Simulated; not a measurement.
The actinium ion Ac3+, 86 electrons, occupied as [Rn] (the NIST ground configuration). All-electron calculation, Dirac Kohn-Sham, LDA (Slater exchange, Perdew-Wang correlation), spin-unpolarised, spherical densities, point nucleus. Program: a radial shooting solver on a logarithmic mesh with Libxc functionals.

X-ray form factor f0, the Fourier transform of the density (f0(0) = 86):

sin(theta)/lambda (1/angstrom),f0 (electrons)
0.05,85.062
0.1,82.465
0.15,78.750
0.2,74.540
0.25,70.323
0.3,66.369
0.4,59.476
0.5,53.654
0.6,48.568
0.8,40.225
1,33.897
1.25,27.788
1.5,23.017
2,16.904

Cost: the run behind this needed 0.19 s of wall time on one thread (processor not recorded).
